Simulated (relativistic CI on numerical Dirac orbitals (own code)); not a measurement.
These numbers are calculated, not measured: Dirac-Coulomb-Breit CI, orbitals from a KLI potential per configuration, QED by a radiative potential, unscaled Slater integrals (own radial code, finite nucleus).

The strongest absorption lines from the ground level of an ion, among the configurations computed and to levels below about 4290 eV (vacuum wavelength in Å, gf): 2.9929 (0.65), 3.0230 (0.73), 3.0434 (1.4), 3.1325 (0.77), 3.3177 (0.78), 3.3287 (0.5), 14.658 (1.5), 15.354 (0.51).

(1) Which ion is it?
A. Rg⁸⁵⁺
B. Es⁷³⁺
C. Db⁷⁹⁺
D. Es⁷⁵⁺

Answers

(1) B. Es⁷³⁺ has 26 electrons and the ground level 3s²3p⁶3d⁸ ³F4; the strongest line goes to 3s²3p⁵3d⁹ ³D°3. The pattern of lines fixes the number of electrons, and along that sequence the line energies rise steadily with the charge (about as its square where n changes within one kind of shell, about linearly where n is kept but much faster in heavy ions where fine structure, which grows about as Z⁴, sets the gap, and irregularly where shells cross), which fixes Z. Configurations outside the model, such as inner-shell arrays, can give stronger lines. At this charge energies of transitions that change n are usually good to better than 1 %, and those within a shell (Δn = 0) to a few per cent.

LS names give the leading component of a level, which can be under half, so a name can repeat, a term be missing and a line seem to break the LS rules.

Time and hardware: the calculation behind this took 1.6 s (wall time) on one thread (processor not recorded).
